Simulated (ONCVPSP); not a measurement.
**Plane-wave convergence, ONCV potential for Cm**

ONCVPSP 4.0.1 input, shortened (lines: element, Z, core and valence counts, functional; n l f; lmax; l rc ep ncon nbas qcut; lloc lpopt rc5 dvloc0; l nproj debl; icmod fcfact rcfact), PBE, scalar-relativistic:

```
  Cm 96.00   13    5        4      upf
    1    0    2.00
    2    0    2.00
    2    1    6.00
    3    0    2.00
    3    1    6.00
    3    2   10.00
    4    0    2.00
    4    1    6.00
    4    2   10.00
    4    3   14.00
    5    0    2.00
    5    1    6.00
    5    2   10.00
    5    3    7.00
    6    0    2.00
    6    1    6.00
    6    2    2.00
    7    0    1.00
    3
    0    2.20    0.00    4    8    5.60
    1    2.55    0.00    4    8    6.40
    2    2.55    0.00    3    6    3.40
    3    1.55    0.00    3    8    9.10
    4    5    1.35    0.00
    0    2    3.00
    1    1    0.80
    2    2    1.90
    3    3    1.70
    0    0.00    0.00
```

For each optimised wave give the share of its norm inside rc, the residual kinetic energy above qcut (Ha) and the cutoffs (Ha) for errors of 10, 1, 0.1 and 0.01 mHa per electron.

```tsv
wave	norm inside rc	residual KE	10 mHa	1 mHa	0.1 mHa	0.01 mHa
6s	0.962	4.0e-06	8.4	11.2	13.2	14.8
7s	0.072	5.3e-06	6.5	10.5	13.0	15.0
6p	0.924	1.3e-08	4.3	10.0	13.1	15.4
6d	0.369	4.5e-04	3.8	5.3	9.3	19.2
d projector 2	0.159	3.4e-03	5.2	6.7	12.3	20.6
5f	0.771	2.1e-04	33.1	37.9	62.0	170.9
f projector 2	0.138	3.4e-04	33.3	38.9	53.9	133.4
f projector 3	0.106	9.3e-04	35.2	41.5	60.2	148.4
```

The occupied waves need 38 Ha and 62 Ha for 1 and 0.1 mHa. Note: ghosts flagged at negative energy: s at -48.1 eV, p at -9.5 eV; GHOST(+) flagged for d at 150.3 eV. A true bound ghost makes a file unfit for plane-wave use.

Timing: the ONCVPSP run behind this needed 8.7 s of wall time on one thread (processor not recorded).
